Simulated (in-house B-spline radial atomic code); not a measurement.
Radial electron density of the plutonium ion Pu²¹⁺, [Xe] 4f14 5d5. Computed with a B-spline radial code for spherical atoms: Dirac-Kohn-Sham LC-wPBE, spherical fractional occupations, Fermi nucleus of rms radius 5.8948 fm.

Caution: exact exchange at fractional occupations of open shells leaves self-interaction of up to several eV.

Columns: r (bohr), 4πr²n(r) (electrons per bohr), bar.

```
 0.00026    3.903 #
0.000318    5.274 #
0.000389    7.079 ##
0.000475    9.416 ##
0.000581    12.48 ###
 0.00071    16.41 ####
0.000868    21.43 #####
 0.00106    27.75 #######
  0.0013    35.78 #########
 0.00158    45.17 ###########
 0.00194    56.98 ##############
 0.00237    70.39 #################
 0.00289    85.24 #####################
 0.00354    101.4 ########################
 0.00432    117.1 ############################
 0.00529    131.4 ################################
 0.00646      142 ##################################
  0.0079    147.3 ###################################
 0.00965    146.4 ###################################
  0.0118    140.4 ##################################
  0.0144    132.8 ################################
  0.0176      129 ###############################
  0.0216    134.8 ################################
  0.0263    150.6 ####################################
  0.0322    170.9 #########################################
  0.0394    182.5 ############################################
  0.0481    176.5 ###########################################
  0.0588      158 ######################################
  0.0719    147.3 ####################################
  0.0879    158.5 ######################################
   0.107    176.3 ###########################################
   0.131    169.7 #########################################
   0.161      134 ################################
   0.196    110.7 ###########################
    0.24    119.6 #############################
   0.293    127.8 ###############################
   0.358    102.9 #########################
   0.438    63.81 ###############
   0.535    41.93 ##########
   0.655     33.2 ########
     0.8    22.12 #####
   0.978    9.578 ##
     1.2    2.372 #
    1.46   0.3437 
    1.79  0.02211 
    2.18 0.0006637 
    2.67 6.021e-06
```

On this grid the curve has 4 maxima, near 0.0079, 0.0394, 0.107, 0.293 bohr.

The 5p3/2 radial function P(r) = rR(r), positive near the nucleus, with its small component Q(r) (sign convention: Q ≈ (P' + κP/r)/2c):

```json
{"r (bohr)": "0.00071", "P": "0.001889", "Q": "-0.0003344"}
{"r (bohr)": "0.00106", "P": "0.003943", "Q": "-0.0007004"}
{"r (bohr)": "0.00158", "P": "0.008138", "Q": "-0.00145"}
{"r (bohr)": "0.00237", "P": "0.01678", "Q": "-0.002998"}
{"r (bohr)": "0.00354", "P": "0.03368", "Q": "-0.006047"}
{"r (bohr)": "0.00529", "P": "0.06574", "Q": "-0.0119"}
{"r (bohr)": "0.0079", "P": "0.1227", "Q": "-0.02252"}
{"r (bohr)": "0.0118", "P": "0.214", "Q": "-0.04025"}
{"r (bohr)": "0.0176", "P": "0.3344", "Q": "-0.06585"}
{"r (bohr)": "0.0263", "P": "0.435", "Q": "-0.09431"}
{"r (bohr)": "0.0394", "P": "0.3861", "Q": "-0.108"}
{"r (bohr)": "0.0588", "P": "0.04164", "Q": "-0.07954"}
{"r (bohr)": "0.0879", "P": "-0.479", "Q": "-0.003736"}
{"r (bohr)": "0.131", "P": "-0.5162", "Q": "0.05963"}
{"r (bohr)": "0.196", "P": "0.3518", "Q": "0.03469"}
{"r (bohr)": "0.293", "P": "0.8388", "Q": "-0.03226"}
{"r (bohr)": "0.438", "P": "-0.3638", "Q": "-0.0282"}
{"r (bohr)": "0.655", "P": "-1.458", "Q": "0.01375"}
{"r (bohr)": "0.978", "P": "-0.8536", "Q": "0.01566"}
{"r (bohr)": "1.46", "P": "-0.1331", "Q": "0.002836"}
{"r (bohr)": "2.18", "P": "-0.003764", "Q": "8.508e-05"}
```

Run time: the run behind this took 3.7 s (wall time) on one thread (processor not recorded).
